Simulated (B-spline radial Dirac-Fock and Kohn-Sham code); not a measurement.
## How the binding energies of Es²⁹⁺ add up

System: Es²⁹⁺ in the configuration [Xe] 4f14 5d2; nuclear rms radius 5.8505 fm (A = 252).

Calculated with a radial B-spline solver, using multi-electron Dirac-Fock with separately optimised hole states, Breit and Lamb-shift corrections added in first order. Correlation and solid-state effects are left out. Energies are counted from the vacuum level.

All terms are in eV, carry their sign (relaxation lowers the binding energy) and add up to the binding energy; ⟨r⟩ is the mean radius of the orbital in the initial state.

```
subshell  −ε (Koopmans)  relaxation    Breit  self-energy  vacuum polarisation  binding energy  ⟨r⟩ (bohr)
      1s       140295.8      -97.10  -622.93      -463.36               129.65        139242.1       0.012
      2s        27832.0      -52.34   -80.76       -79.90                21.86         27640.9       0.050
   2p1/2        26912.8      -58.72  -133.51       -10.17                 3.38         26713.7       0.040
   2p3/2        21357.5      -51.06   -66.89        -7.46                -0.62         21231.4       0.051
      3s         7880.3      -24.74   -16.79       -18.82                 5.19          7825.1       0.131
   3p1/2         7460.8      -26.47   -27.94        -2.91                 0.89          7404.4       0.123
   3p3/2         6141.8      -22.49   -13.21        -2.05                -0.20          6103.8       0.143
   3d3/2         5493.8      -26.27   -12.17         1.11                -0.22          5456.3       0.123
   3d5/2         5240.1      -25.00    -8.18         0.48                -0.20          5207.2       0.128
      4s         2714.0       -7.08    -4.34        -5.20                 1.45          2698.8       0.282
   4p1/2         2518.7       -7.32    -7.18        -0.71                 0.24          2503.7       0.279
   4p3/2         2153.8       -5.64    -3.05        -0.49                -0.07          2144.6       0.315
   4d3/2         1845.8       -6.12    -2.48         0.34                -0.07          1837.4       0.309
   4d5/2         1779.7       -5.64    -1.47         0.18                -0.07          1772.7       0.320
   4f5/2         1377.3       -6.65    -0.53         0.32                -0.06          1370.4       0.301
   4f7/2         1359.1       -6.38    -0.07         0.26                -0.05          1352.9       0.306
      5s         1187.1       -0.96    -1.35        -1.57                 0.44          1183.7       0.553
   5p1/2         1097.1       -0.98    -2.10        -0.20                 0.07          1093.9       0.563
   5p3/2          987.6       -0.72    -0.89        -0.14                -0.02           985.8       0.621
      5d          849.6       -0.60    -0.49         0.08                -0.02           848.5       0.663
```

For the deepest level, K (1s), the Breit terms make up -0.447 % of the binding energy, QED -0.240 % and orbital relaxation -0.070 %.

Spin-orbit splittings: 2p 5482.3 eV, 3p 1300.6 eV, 3d 249.1 eV, 4p 359.1 eV, 4d 64.73 eV, 4f 17.56 eV, 5p 108.1 eV.

Going to the tabulated ground configuration of the next ion removes an electron from O4,5 (5d), computed at 848.5 eV. NIST lists 861 ± 4 eV as the ionisation energy of this species (theoretical), +12.46 eV from the computed value. Where a p, d or f shell is open in either ion the computed value averages over both j values and all terms, while the table refers to the lowest levels; that difference holds spin-orbit splitting (largest in heavy or highly charged ions), term energies where several electrons share open shells, and correlation, and it can reach 10 % or more.
